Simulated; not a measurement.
A further run on `Cc1cc(-c2sc(C(F)(F)F)cc2C)sc1-c1cc(C)c(-c2cc(C)c(C(F)(F)F)s2)s1`.

```yaml
crystal:
  periodic: [false, false, false]
  atoms:
    - {symbol: C, position_ang: [1.525181, -3.846414, -0.244890]}
    - {symbol: C, position_ang: [1.947138, -2.414328, -0.085123]}
    - {symbol: C, position_ang: [3.287025, -2.021416, 0.161560]}
    - {symbol: C, position_ang: [3.483957, -0.645932, 0.304939]}
    - {symbol: C, position_ang: [4.723869, 0.047942, 0.564550]}
    - {symbol: S, position_ang: [6.185178, -0.904749, 0.750325]}
    - {symbol: C, position_ang: [7.143648, 0.519195, 0.997522]}
    - {symbol: C, position_ang: [8.614396, 0.423865, 1.254168]}
    - {symbol: F, position_ang: [8.889865, -0.188694, 2.433836]}
    - {symbol: F, position_ang: [9.172102, 1.655320, 1.294586]}
    - {symbol: F, position_ang: [9.250569, -0.290156, 0.291962]}
    - {symbol: C, position_ang: [6.375800, 1.666391, 0.940923]}
    - {symbol: C, position_ang: [4.993347, 1.421348, 0.694684]}
    - {symbol: C, position_ang: [3.969951, 2.515137, 0.587896]}
    - {symbol: S, position_ang: [1.955878, 0.188381, 0.110690]}
    - {symbol: C, position_ang: [1.079943, -1.308050, -0.136422]}
    - {symbol: C, position_ang: [-0.345500, -1.263148, -0.352926]}
    - {symbol: C, position_ang: [-1.200853, -2.215453, -0.911214]}
    - {symbol: C, position_ang: [-2.562541, -1.814929, -0.989730]}
    - {symbol: C, position_ang: [-3.640846, -2.686301, -1.566791]}
    - {symbol: C, position_ang: [-2.765031, -0.520720, -0.482032]}
    - {symbol: C, position_ang: [-3.963011, 0.278869, -0.383900]}
    - {symbol: C, position_ang: [-4.074429, 1.588836, 0.094486]}
    - {symbol: C, position_ang: [-5.392232, 2.117092, 0.068330]}
    - {symbol: C, position_ang: [-5.770291, 3.497396, 0.528934]}
    - {symbol: C, position_ang: [-6.294862, 1.184065, -0.438371]}
    - {symbol: C, position_ang: [-7.761952, 1.374561, -0.644388]}
    - {symbol: F, position_ang: [-8.351774, 0.239511, -1.089021]}
    - {symbol: F, position_ang: [-8.391171, 1.742678, 0.502752]}
    - {symbol: F, position_ang: [-8.027693, 2.352641, -1.552502]}
    - {symbol: S, position_ang: [-5.536167, -0.312533, -0.877271]}
    - {symbol: S, position_ang: [-1.259212, 0.158505, 0.107687]}
    - {symbol: H, position_ang: [2.321758, -4.531689, 0.102740]}
    - {symbol: H, position_ang: [0.603672, -4.066827, 0.331385]}
    - {symbol: H, position_ang: [1.314201, -4.097546, -1.306711]}
    - {symbol: H, position_ang: [4.111486, -2.744742, 0.244428]}
    - {symbol: H, position_ang: [6.802304, 2.669906, 1.071656]}
    - {symbol: H, position_ang: [3.180509, 2.420897, 1.363624]}
    - {symbol: H, position_ang: [3.454656, 2.506070, -0.395956]}
    - {symbol: H, position_ang: [4.444712, 3.507321, 0.710206]}
    - {symbol: H, position_ang: [-0.851902, -3.180126, -1.297910]}
    - {symbol: H, position_ang: [-4.146195, -2.202774, -2.429785]}
    - {symbol: H, position_ang: [-4.431620, -2.914335, -0.820629]}
    - {symbol: H, position_ang: [-3.222034, -3.649054, -1.916901]}
    - {symbol: H, position_ang: [-3.207543, 2.160527, 0.456194]}
    - {symbol: H, position_ang: [-6.327512, 4.042224, -0.259071]}
    - {symbol: H, position_ang: [-4.873805, 4.088324, 0.794553]}
    - {symbol: H, position_ang: [-6.432960, 3.452893, 1.416886]}
basis:
  gaussian: {orbitals: def2-SVP, fitting: {mean_field: def2-universal-jkfit}}
magnetization: {spin_polarized: true, initial_magnetization: 2}
hamiltonian: {xc: {name: PBE0}, dispersion: d3bjatm}
scf: {omitted_lower_state_checks: [starts]}
```

```sh
$ dft run in.yaml --threads 2 --pin off --events-out ev --progress --plain --max-ram 22528MiB --backend cuda --devices 0, --max-vram 18GiB
```

It prints (some lines left out):

```
Functional definition: PBE0
2912 factors; integrals over basis functions are off by at most 2.4e-1 eV
mean field evaluation 1: about -82583.6445 eV, gradient 8.1e1 eV
mean field evaluation 2: about -82550.3779 eV, gradient 1.1e2 eV
mean field evaluation 4: about -82615.9121 eV, gradient 1.1e1 eV
mean field evaluation 8: about -82616.5779 eV, gradient 5.3e-1 eV
mean field evaluation 16: about -82616.5747 eV, gradient 1.2e-2 eV
mean field evaluation 32: about -82616.5748 eV, gradient 9.6e-5 eV
mean field -82616.57475120 eV, -3036.1031225809 hartree, gradient 8.6e-6 eV, S^2 2.038262; 0 other end points of the search recorded, 0 dependent functions left out
reference -82616.57480821 eV, -3036.1031246759 hartree; 134, 132 occupied and 410, 412 virtual orbitals, 2912 factors
Total energy: -82618.34758933 eV, -3036.1682731804 hartree
Checks for a lower state left out: starts
```

Hardware: 2 threads of AMD EPYC 7R13 on a shared host and a share (18 GiB) of an NVIDIA H100 80GB HBM3. Wall time 12 s, peak host memory 1.3 GiB.
